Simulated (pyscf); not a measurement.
Concerted two-bond exchange: H₃C–O–AlH₂ (SMILES C[O][AlH2]) → HO–CH₂–AlH₂ (SMILES O[CH2][AlH2])

Gas phase, singlet surface, charge 0. Bonds broken: C1–H4, O2–Al3. Bonds formed: C1–Al3, O2–H4. Structures and frequencies: ωB97X-D3(BJ)/def2-SVP in PySCF. Correlated levels are frozen-core, on RHF or UHF. ΔMP2 is the change of the MP2 total energy from the triple- to the quadruple-zeta basis.

Transition state (Å):

```xyz
8

C     -0.6610     0.7457     0.1961
O     -1.7952    -0.3752    -0.0068
Al    -0.3462    -0.8970    -0.9761
H     -1.8055     0.6457     0.6391
H     -0.0824     0.6571     1.1187
H     -0.7687     1.6324    -0.4332
H      0.5262    -2.0238    -0.2934
H     -0.4619    -0.6183    -2.5272
```

One imaginary mode, 1631i cm⁻¹; descent along it reached the two sides named, in the forms told below.

| bond | change | reactant side (Å) | saddle | product side |
|---|---|---|---|---|
| C1–H4 | breaks | 1.105 | 1.231 | 2.085 |
| O2–Al3 | breaks | 1.674 | 1.820 | 1.977 |
| C1–Al3 | forms | 3.1 | 2.042 | 1.957 |
| O2–H4 | forms | 2.056 | 1.208 | 0.965 |

Electronic energies relative to the reactant's lowest minimum found (kJ/mol):

```csv
level,barrier,reaction energy,reverse barrier
ωB97X-D3(BJ)/def2-TZVP,329.4,+133.1,196.3
PBE/def2-TZVP,298.3,+131.8,166.6
r²SCAN/def2-TZVP,310.4,+134.9,175.5
B3LYP-D3(BJ)/def2-TZVP,332.3,+143.2,189.1
PBE0-D3(BJ)/def2-TZVP,318.7,+133.2,185.5
M06-2X/def2-TZVP,327.9,+137.8,190.2
ωB97M-D3(BJ)/def2-TZVP,326.0,+135.1,190.9
HF/def2-TZVP,403.8,+157.1,246.7
MP2/def2-QZVPP,329.8,+138.3,191.5
CCSD/def2-TZVPP,345.5,+137.5,208.0
CCSD(T)/def2-TZVPP,332.2,+134.6,197.6
CCSD(T)/def2-TZVPP + ΔMP2(QZVPP),331.5,+134.5,197.0
```

With CCSD(T)/def2-TZVPP + ΔMP2(QZVPP) energies and thermal terms (ideal gas, 1 atm, RRHO with modes under 100 cm⁻¹ raised to 100, one conformer, R ln 2 for chiral ones without a mode under 150 cm⁻¹), in kJ/mol:

```tsv
T (K)	ΔH‡	ΔG‡	ΔH	ΔG
298	313.3	318.9	+131.1	+134.1
600	314.5	324.2	+133.1	+136.4
900	314.9	329.0	+134.6	+137.7
1200	314.3	333.7	+135.4	+138.6
```

On the reactant side the descent keeps the saddle's mirror plane and ends in a form with a nearly linear C–O–Al chain, not shown to be a minimum (the lowest minimum found is bent at O). It lies 8.9 kJ/mol over the lowest minimum found and 320.6 kJ/mol under the saddle at ωB97X-D3(BJ). What is counted as broken (Al–O) persists as a longer contact within the product molecule. HO–CH₂–AlH₂ is closed by a dative Al–O contact. H₃C–O–AlH₂ lies 102.4 kJ/mol over its isomer H₃C–AlH–OH (electronic energy, ωB97M-D3(BJ)). HO–CH₂–AlH₂ lies 237.5 kJ/mol over its isomer H₃C–AlH–OH (electronic energy, ωB97M-D3(BJ)). One saddle was located; it need not be the lowest between these sides. The CCSD(T) − MP2 part came from the unnamed code, without density fitting, on the same reference.
